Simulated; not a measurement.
Two isomers of CH6BClSi: A = `BC([SiH3])Cl`, B = `CB[SiH2]Cl`.

Program: an electronic-structure code. Geometries: PBE0-D4/def2-TZVP. ΔE: electronic, gas phase. CCSD(T)/CBS adds triple-zeta CCSD(T) − MP2 to the extrapolated MP2 energy (def2 sets, frozen cores). DFT in def2-TZVPP. B3LYP here is the variant with VWN-RPA as its local correlation; programs differ in this. One conformer a species, not always the lowest.

A:

Z-matrix (Å, degrees):
```
C
Si 1 1.915
Cl 1 1.790 2 106.1
B 1 1.529 2 105.8 3 -125.0
H 1 1.094 2 104.3 3 114.2
H 2 1.483 1 109.6 3 67.4
H 2 1.481 1 107.3 3 -52.4
H 2 1.486 1 109.5 3 -172.0
H 4 1.193 1 121.9 2 101.5
H 4 1.198 1 117.5 2 -73.8
```

B:

```xyz
10

C    -0.472   -1.262   -0.842
B    -0.133    0.243   -0.675
Si    0.560    0.951    1.079
Cl    0.536    3.014    1.202
H    -0.068   -1.944   -0.091
H    -1.571   -1.291   -0.735
H    -0.275   -1.648   -1.845
H    -0.321    0.990   -1.592
H     1.972    0.512    1.267
H    -0.227    0.435    2.232
```

Problem. Which isomer does CCSD(T)/CBS put lower? Give the gap. (Best estimate.)

Solution. The program gave: B, by 139.2 kJ/mol.

Problem. Give E(B) − E(A) in kJ/mol with r2SCAN-D4, BLYP-D4, CCSD(T)/def2-SVP, CCSD/def2-TZVPP, B3LYP-D4, ωB97M-V, CCSD(T)/def2-TZVPP. (Best estimate.)

Solution. The calculation gave: r2SCAN-D4 -144.1, BLYP-D4 -133.7, CCSD(T)/def2-SVP -136.2, CCSD/def2-TZVPP -140.7, B3LYP-D4 -138.6, ωB97M-V -136.9, CCSD(T)/def2-TZVPP -137.2. None reverses the order clearly.

Problem. Does the order hold for the free energy at 298.15 K (harmonic terms from PBE0-D4)? (Best estimate.)

Solution. The program gave: Yes: G(B) − G(A) = -134.9 kJ/mol, for one conformer each. Modes under 60 cm⁻¹, often nearly free rotors, make the harmonic entropy too high.

Largest T1 diagnostic: 0.011.

From BLYP to BHLYP (50 % exact exchange), in def2-TZVPP and without D4, E(B) − E(A) moves by −5.4 kJ/mol. In def2-TZVPP, CCSD(T) changes the Hartree–Fock value by +12.1 kJ/mol (the triples alone add +3.4 kJ/mol) and MP2 changes it by +13.6 kJ/mol.

Wall-clock times of runs on species here (10 atoms): BLYP-D4/def2-TZVPP single point (2 runs), 3.4 to 4.9 s each; PBE0-D4/def2-TZVPP single point (2 runs), 4.7 to 7.5 s each; B3LYP-D4/def2-TZVPP single point (2 runs), 7.5 to 13 s each; B97M-V/def2-TZVPP single point (2 runs), 16 to 19 s each; PBE0-D4/def2-TZVP relaxation (2 runs), 69 s to 1.9 min each; PBE0-D4/def2-TZVP vibrational analysis (2 runs), 3 to 4.4 min each. They ran on 2 threads of Arm Neoverse V1 or Intel Xeon Platinum 8259CL. The hosts were shared, and the program was a development build.
